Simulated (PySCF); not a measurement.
```xyz
5

C      0.3235    -0.1831     0.1249
N     -0.3692     0.3983    -0.7569
H      1.3172    -0.5454    -0.1399
H      0.0041    -0.3586     1.1574
H     -1.2756     0.6888    -0.3855
```

Charge 0, multiplicity 1.

Task: Give the Mulliken and meta-Löwdin atomic charges from B3LYP-D3(BJ)/def2-TZVP in PySCF.

Result: 
```json
[
 {"atom": "C1", "Mulliken (e)": "-0.12", "meta-Löwdin (e)": "-0.06"},
 {"atom": "N2", "Mulliken (e)": "-0.28", "meta-Löwdin (e)": "-0.37"},
 {"atom": "H3", "Mulliken (e)": "0.12", "meta-Löwdin (e)": "0.12"},
 {"atom": "H4", "Mulliken (e)": "0.09", "meta-Löwdin (e)": "0.09"},
 {"atom": "H5", "Mulliken (e)": "0.20", "meta-Löwdin (e)": "0.22"}
]
```
